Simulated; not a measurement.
Consider the substitution at a C–C bond: `BCC(B)C` + H–F → `BC(C)F` + `BC`.

Isolated molecules relaxed with PBE0-D4/def2-TZVP; ΔE leaves out vibrations. CCSD(T)/CBS is the MP2 limit (def2-TZVPP, def2-QZVPP) plus CCSD(T) − MP2 in def2-TZVPP, frozen cores. This one scheme is used for every species. Functionals use def2-TZVPP. Each species was taken in one conformer, which may not be the lowest.

`BCC(B)C`:

Cartesian coordinates in Å:
```
B 0.628 0.990 1.239
C -0.103 -0.354 1.057
C 0.173 0.065 -0.444
B 0.661 -1.393 -0.435
C -1.058 0.541 -1.174
H 1.811 0.984 1.418
H 0.002 2.006 1.276
H -1.168 -0.476 1.213
H 0.462 -1.247 1.390
H 1.010 0.806 -0.490
H 1.802 -1.640 -0.179
H -0.104 -2.253 -0.758
H -1.781 -0.272 -1.257
H -0.798 0.860 -2.185
H -1.537 1.383 -0.669
```

H–F:

Z-matrix (Å, degrees):
```
F
H 1 0.920
```

`BC(C)F`:

Cartesian coordinates in Å:
```
B 1.151 0.836 0.293
C -0.309 0.309 0.376
C -0.592 -0.863 -0.552
F -0.692 -0.050 1.672
H 1.856 0.888 1.255
H 1.552 1.205 -0.772
H -0.966 1.146 0.081
H -1.634 -1.174 -0.452
H 0.043 -1.718 -0.311
H -0.410 -0.579 -1.590
```

`BC`:

Z-matrix (Å, degrees):
```
C
B 1 1.548
H 1 1.091 2 115.2
H 1 1.105 2 103.3 3 -114.8
H 1 1.091 2 115.2 3 130.4
H 2 1.199 1 120.9 3 -157.0
H 2 1.199 1 120.9 3 26.7
```

| level | ΔE (kJ/mol) |
| --- | --- |
| PBE-D4 | 63.4 |
| r2SCAN-D4 | 50.3 |
| ωB97X-V | 35.8 |
| PBE | 53.5 |
| r2SCAN | 47.6 |
| PBE0 | 52.6 |
| HF/CBS(def2) | -33.6 |
| MP2/CBS(def2) | 82.1 |

Problem. What does CCSD(T)/CBS give? (An estimate is asked.)

Solution. The calculation gave: +58.5 kJ/mol. The listed levels differ from it by 4.9, -8.2, -22.7, -5.0, -10.9, -5.9, -92.1, 23.6 kJ/mol.

Largest T1 diagnostic among the species: 0.011.

In def2-TZVPP, CCSD(T) changes the Hartree–Fock value by +89.5 kJ/mol (the triples alone add +13.2 kJ/mol) and MP2 changes it by +113.0 kJ/mol. The D4 term adds +15.9 kJ/mol with B3LYP and +8.6 kJ/mol with PBE0; it sums over pairs of atoms, weighted by their polarisabilities, and B3LYP, whose exchange is more repulsive, gets the larger term.

B3LYP here is the variant with VWN-RPA as its local correlation; programs differ in this.

CCSD(T)/CBS has its own doubt, a few kJ/mol and more with outer-core shells, so smaller differences from it don't rank the levels.

Wall times of runs on species here (2 to 15 atoms): PBE0-D4/def2-TZVPP single point (4 runs), 0.15 to 2.3 s each on 2 to 4 threads; r2SCAN-D4/def2-TZVPP single point (4 runs), 0.5 to 4.1 s each on 2 to 4 threads; CCSD(T)/def2-QZVPP single point (2 runs), 0.75 to 6.5 s each on 2 threads, plus one NVIDIA H100 GPU for one of the runs; PBE0-D4/def2-TZVP relaxation (4 runs), 0.76 to 32 s each on 2 to 4 threads; MP2/def2-QZVPP single point (2 runs), 16 to 24 s each on 2 to 4 threads; PBE0-D4/def2-TZVP vibrational analysis (3 runs), 1.2 to 99 s each on 2 threads. They ran on Arm Neoverse V2 or Intel Xeon Platinum 8488C (where recorded). Some hosts and some GPUs were shared, so the times are rough. The program was a development build.
